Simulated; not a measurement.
Reactions of H4O2SiSn (`[OH][Sn][O][SiH3]`).

Calculated with an electronic-structure code (gas phase, PBE0-D4/def2-TZVP geometries, no zero-point term in ΔE). CBS: MP2 limit from def2 TZ/QZ plus the TZ coupled-cluster correction, frozen cores. This one scheme is used for every species, atoms too. Open shells (•) are unrestricted, without spin–orbit coupling. Spin–orbit coupling would lower the free atoms: a little for O, Si; strongly for Sn. Elements past krypton have def2 core potentials. Bonds to Sn are less sure, by a few kJ/mol each and by 10 to 20 or more in all where they break to atoms, as the def2 sets lack core-valence functions. One conformer a species, not always the lowest.

Question: Order these by ΔE at CCSD(T)/CBS, lowest first. (An estimate is asked.)
A. `[OH][Sn][O][SiH3]` → 4 H• + 2 O• + Si• + Sn•
B. `[OH][Sn][O][SiH3]` + H–F → `[F][Sn][O][SiH3]` + H₂O
C. `[OH][Sn][O][SiH3]` + HCl → `[SiH3][O][Sn][Cl]` + H₂O
D. `[OH][Sn][O][SiH3]` + `CC([SiH3])BCl` → `[SiH3]C([SiH3])BCl` + `C[O][Sn][OH]`
E. `[OH][Sn][O][SiH3]` + `[SiH3][NH][AlH][Cl]` → `[SiH3][N]([SiH3])[AlH][Cl]` + `[OH][Sn][OH]`
F. `[OH][Sn][O][SiH3]` + `C[SiH2]BO` → `C[SiH2]BO[SiH3]` + `[OH][Sn][OH]`
G. `[OH][Sn][O][SiH3]` + CH₃SH → `C[S][Sn][O][SiH3]` + H₂O

Answer: C (-66.8 kJ/mol), B (-37.5 kJ/mol), G (-25.7 kJ/mol), F (+26.8 kJ/mol), E (+49.7 kJ/mol), D (+140.9 kJ/mol), A (+2712.9 kJ/mol).

Largest T1 diagnostic: 0.018, for `[OH][Sn][OH]`.

Wall-clock times of runs on species here: PBE0-D4/def2-TZVP vibrational analysis (11 runs), 0.8 s to 3.2 min each. They ran on 2 to 4 threads of various AMD EPYC, Arm Neoverse and Intel Xeon processors (where recorded), plus one NVIDIA H100 GPU for one of the runs. Some shared hosts and GPUs; development build.
